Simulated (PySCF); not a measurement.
A PySCF script (with the pyscf-properties extension) for the NMR shieldings of SMILES BC[SiH2]OCCC, C4H13BOSi, on a GFN2-xTB geometry:

```python
import basis_set_exchange as bse
import numpy as np
from pyscf import gto, dft
from pyscf.prop import nmr

atoms = """
B    -2.308903    1.682207   -0.415814
C    -2.696845    0.305910    0.166111
Si   -1.548703   -0.998806   -0.623374
O    -0.068518   -0.547291   -0.166977
C     1.174442   -1.137777   -0.426113
C     2.231144   -0.532077    0.493874
C     2.396333    0.961875    0.243755
H    -2.758604    2.030673   -1.440483
H    -1.546211    2.376807    0.138558
H    -2.585986    0.225796    1.245714
H    -3.701652   -0.020038   -0.093408
H    -1.666587   -1.059734   -2.086356
H    -1.875934   -2.336202   -0.102422
H     1.108180   -2.221414   -0.269949
H     1.441508   -0.963268   -1.475704
H     3.176710   -1.052694    0.329379
H     1.922758   -0.697402    1.527483
H     1.440091    1.463285    0.366988
H     3.109534    1.388986    0.944267
H     2.752093    1.141842   -0.768260
"""
names = dict.fromkeys(["B", "C", "Si", "O", "H"], "pcSseg-1")
basis = {el: gto.basis.parse(bse.get_basis(n, elements=[el], fmt="nwchem")) for el, n in names.items()}
mol = gto.M(atom=atoms, basis=basis, charge=0, verbose=0)
mf = dft.RKS(mol, xc="PBE0")
mf.grids.level = 2
mf.grids.alignment = dft.numint.BLKSIZE   # the property module wants whole blocks of grid points
mf.conv_tol = 1e-9
mf.kernel()

calc = nmr.RKS(mf)   # GIAO
C = mf.mo_coeff
Co = C[:, mf.mo_occ > 0]
resp = mf.gen_response(singlet=True, hermi=2)
def vind(x):   # induced exchange potential for any number of trial vectors
    d = np.einsum("pi,xij,qj->xpq", C, 2 * x.reshape(-1, C.shape[1], Co.shape[1]), Co, optimize=True)
    return np.einsum("xpq,pi,qj->xij", resp(d - d.transpose(0, 2, 1)), C, Co, optimize=True).ravel()
mo1, _ = nmr.rhf.solve_mo1(calc, with_cphf=vind)
sigma = calc.kernel(mo1)
for i, s in enumerate(sigma):   # ppm
    print("%2d %-2s %9.2f" % (i, mol.atom_pure_symbol(i), np.trace(s) / 3))
```

**Question.** What does it print?

**Answer.** 
```
 0 B      15.49
 1 C     156.62
 2 Si    375.06
 3 O     301.08
 4 C     118.19
 5 C     156.85
 6 C     174.29
 7 H      23.79
 8 H      23.90
 9 H      29.12
10 H      30.36
11 H      26.62
12 H      26.49
13 H      27.83
14 H      28.21
15 H      30.37
16 H      30.01
17 H      30.06
18 H      30.65
19 H      31.14
```

These numbers come from an equivalent density-fitted implementation of the same equations, which agrees with the script to about 0.01 ppm for H and up to a few tenths of a ppm for heavy atoms, so last digits may differ.

Size and cost of the density-fitted run: 191 basis functions, 54 s wall time on 1 thread of an Arm Neoverse N1, shared host; peak memory 0.79 GiB.
